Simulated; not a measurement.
Basis sets compared for Cu(THT)(CN) (C5H8CuNS). The state is a singlet with charge 0. Geometry PBE-D4/def2-SVP. The program on 4 threads of Arm Neoverse V2 on a shared host; times are rough, and most runs start from earlier orbitals.

```xyz
16

Cu   -0.523   -2.256    0.388
S    -0.053   -0.902   -1.304
C     1.460   -0.041   -0.601
C     1.001    1.361   -0.180
C    -0.471    1.268    0.243
C    -1.184    0.512   -0.875
H     2.239   -0.033   -1.387
H     1.818   -0.648    0.252
H     1.646    1.751    0.633
H     1.096    2.060   -1.038
H    -0.566    0.700    1.194
H    -0.924    2.268    0.400
H    -2.166    0.091   -0.591
H    -1.304    1.128   -1.790
C    -0.913   -3.303    1.852
N    -1.157   -3.955    2.803
```

The 6-31G sets use Cartesian d functions.

Binding counts from free atoms (Cu doublet, S triplet, C triplet, H doublet, N quartet) in the same basis, without a counterpoise term.

```csv
level,functions,energy (Eh),HOMO (eV),LUMO (eV),binding per atom (eV),wall time
HF/STO-3G,65,-2258.8709,-3.05,3.57,–,0.8 s
HF/6-31G,112,-2284.4639,-9.85,2.18,2.83,0.9 s
PBE-D4/def2-SVP,173,-2287.5670,-5.49,-1.63,4.39,2.4 s
PBE0-D4/def2-SVP,173,-2287.6265,-6.95,-0.65,4.28,3.3 s
```

Problem. Estimate the rows for PBE-D4/def2-TZVP, PBE0-D4/def2-TZVP.

Solution. 
| level | functions | energy (Eh) | HOMO (eV) | LUMO (eV) | binding per atom (eV) | wall time |
| --- | --- | --- | --- | --- | --- | --- |
| PBE-D4/def2-TZVP | 316 | -2288.2372 | -5.82 | -1.99 | 4.33 | 4.6 s |
| PBE0-D4/def2-TZVP | 316 | -2288.2811 | -7.23 | -1.03 | 4.23 | 8.5 s |
